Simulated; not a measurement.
Harmonic frequencies (cm⁻¹) at PBE0-D4/def2-TZVP from the program: 36, 77, 125, 384, 409, 419, 537, 661, 689, 728, 759, 906, 950, 958, 980, 1063, 1407, 1446, 1632, 2200, 2246, 2247, 3648, 3750.

Each molecule was computed in one conformer, which needn't be the lowest.

Problem. Which molecule is it?
A. `CCB(S)Cl`
B. `BN[SiH](O)F`
C. `NB(F)O[SiH3]`
D. `OB(F)N[SiH3]`

Solution. C.

Wall-clock times of runs on species here: PBE0-D4/def2-TZVP vibrational analysis (4 runs), 81 s to 2.8 min each. They ran on 4 threads of various AMD EPYC and Arm Neoverse processors. Shared hosts; development build.
